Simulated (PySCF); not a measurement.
A species of formula C9H15N has this rotational fingerprint, computed with PBE0/pcSseg-1 in PySCF (dipole) on a GFN2-xTB geometry, gas phase:

* Rotational constants: A = 1915, B = 966.6, C = 709.8 MHz
* Dipole components: |μa| = 2.42 D, |μb| = 3.39 D, |μc| = 0.40 D
* Inertial defect: -74.73 u·Å²
* κ: -0.57

**Question.** Which candidate fits, each taken in the one conformer that was computed?
A. `[CH3:1][C:2]#[C:3][C@@H:4]1[CH2:5][CH2:6][CH2:7][NH:8][CH2:9][CH2:10]1` with C3–C4–C5–C6 148°, C4–C5–C6–C7 70°, C5–C6–C7–N8 -55°, C6–C7–N8–C9 82°
B. `[CH2:1]=[CH:2][C@@H:3]1[CH2:4][C@H:5]([CH:6]2[CH2:7][CH2:8]2)[CH2:9][NH:10]1` with C1–C2–C3–C4 134°, C4–C5–C6–C7 86°, C2–C3–C4–C5 -150°, C3–C4–C5–C6 121°, C5–C6–C7–C8 109°, C4–C5–C9–N10 22°
C. `[CH:1]1=[N:2][CH2:3][C@@H:4]([CH:5]2[CH2:6][CH2:7][CH2:8]2)[CH2:9][CH2:10]1` with C3–C4–C5–C6 -72°, C1–N2–C3–C4 -19°, N2–C3–C4–C5 -76°, C4–C5–C6–C7 -132°, C5–C6–C7–C8 12°
D. `[CH3:1][CH2:2][C@@H:3]([C:4]#[N:5])[C@@H:6]1[CH2:7][CH2:8][C@@H:9]1[CH3:10]` with C1–C2–C3–C4 66°, C2–C3–C6–C7 -177°, C3–C6–C7–C8 -138°, C6–C7–C8–C9 14°, C7–C8–C9–C10 104°, C3–C6–C9–C8 136°
E. `[H]/[N:10]=[C:9]1\[C@H:5]([CH2:4][CH2:3][CH2:2][CH3:1])[CH2:6][CH:7]=[CH:8]1` with C1–C2–C3–C4 180°, C2–C3–C4–C5 -179°, C3–C4–C5–C6 -71°

**Answer.** D. It is CC[C@@H](C#N)[C@@H]1CC[C@@H]1C, an asymmetric top, point group C1. The candidates at the same level (rigid rotor, commonest isotopes):

```json
{"SMILES": "C=C[C@@H]1C[C@H](C2CC2)CN1", "A (MHz)": "3058", "B (MHz)": "712.4", "C (MHz)": "664.8", "μa (D)": "1.02", "μb (D)": "0.87", "μc (D)": "0.06", "Δ (u·Å²)": "-114.48", "point group": "C1", "rotor": "near-prolate asymmetric top"}
{"SMILES": "C1=NC[C@@H](C2CCC2)CC1", "A (MHz)": "2587", "B (MHz)": "936.3", "C (MHz)": "820.5", "μa (D)": "0.81", "μb (D)": "1.77", "μc (D)": "0.58", "Δ (u·Å²)": "-119.22", "point group": "C1", "rotor": "asymmetric top"}
{"SMILES": "[H]/N=C1/C=CC[C@H]1CCCC", "A (MHz)": "2904", "B (MHz)": "609.8", "C (MHz)": "531.1", "μa (D)": "1.97", "μb (D)": "2.05", "μc (D)": "0.49", "Δ (u·Å²)": "-51.23", "point group": "C1", "rotor": "near-prolate asymmetric top"}
{"SMILES": "CC[C@@H](C#N)[C@@H]1CC[C@@H]1C", "A (MHz)": "1915", "B (MHz)": "966.6", "C (MHz)": "709.8", "μa (D)": "2.42", "μb (D)": "3.39", "μc (D)": "0.40", "Δ (u·Å²)": "-74.73", "point group": "C1", "rotor": "asymmetric top"}
{"SMILES": "CC#C[C@@H]1CCCNCC1", "A (MHz)": "2998", "B (MHz)": "667.0", "C (MHz)": "575.9", "μa (D)": "0.91", "μb (D)": "0.24", "μc (D)": "0.57", "Δ (u·Å²)": "-48.66", "point group": "C1", "rotor": "near-prolate asymmetric top"}
```

`CC#C[C@@H]1CCCNCC1` has A 57 % too high; `C=C[C@@H]1C[C@H](C2CC2)CN1` has A 60 % too high; `C1=NC[C@@H](C2CCC2)CC1` has A 35 % too high; `[H]/N=C1/C=CC[C@H]1CCCC` has A 52 % too high. No structure here is proved a minimum.

Cost: 5 timed runs behind this (PBE0/pcSseg-1 NMR shielding; inputs of 25 atoms) took 51 s to 5.4 min of wall time each (median 62 s), on one thread of AMD EPYC 7R13 or Intel Xeon at 2.5 GHz (where recorded). Some hosts were shared with other jobs, which can slow a run.
